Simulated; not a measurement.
Cost and result up the ladder for closo-1,6-C2B4 (C2H6B4) (12 atoms). Charge 0, multiplicity 1. Geometry: PBE-D4/def2-SVP.

Cartesian coordinates in Å:
```
C -0.3697 -0.1462 1.0139
B 0.5224 1.0432 0.3409
B -1.0170 0.6020 -0.2840
C 0.3696 0.1463 -1.0139
B 1.0171 -0.6020 0.2839
B -0.5223 -1.0433 -0.3409
H -0.7414 -0.2933 2.0336
H 1.0378 2.0729 0.6774
H -2.0208 1.1961 -0.5642
H 0.7414 0.2933 -2.0336
H 2.0209 -1.1961 0.5642
H -1.0380 -2.0728 -0.6774
```

The program on 4 threads of Arm Neoverse V2 on a shared host. Times are rough, and most runs start from the orbitals of an earlier one. ωB97M-V/def2-TZVPD serves as the yardstick here, not as an exact answer. Differences are given only for rows in sets of like size (and for xTB, whose basis is part of the method), since another set adds its own error. Binding counts from free atoms at the same level (C triplet, B doublet, H doublet; other spins of the atoms weren't run), without zero-point energy or a counterpoise term.

HSE06 is defined as in plane-wave codes, on full-range PBE exchange. Correlated methods freeze 6 core orbitals.

Correlated methods converge slowly with the basis.

```csv
level,functions,wall time,binding energy per atom (eV),difference from ωB97M-V/def2-TZVPD (eV)
HF/STO-3G,36,0.1 s,4.51,–
HF/6-31G,66,0.25 s,3.20,–
PBE-D4/def2-SVP,114,0.8 s,4.62,–
PBE0-D4/def2-SVP,114,0.9 s,4.58,–
PBE-D4/def2-TZVP,222,1.6 s,4.55,0.13
MP2/def2-TZVP,222,1.9 s,4.40,-0.03
BLYP-D4/def2-TZVP,222,1.9 s,4.35,-0.08
HSE06-D4/def2-TZVP,222,2.2 s,4.51,0.08
PBE-D4/def2-TZVPD,275,2.5 s,4.55,0.13
r2SCAN-D4/def2-TZVP,222,2.9 s,4.49,0.06
PBE0-D4/def2-TZVP (with forces),222,3 s,4.51,0.08
PBE0-D4/def2-TZVPD,275,3 s,4.51,0.08
ωB97M-V/def2-TZVPD,275,10 s,4.43,0.00
CCSD(T)/def2-TZVPP,270,1.8 min,4.28,-0.15
```
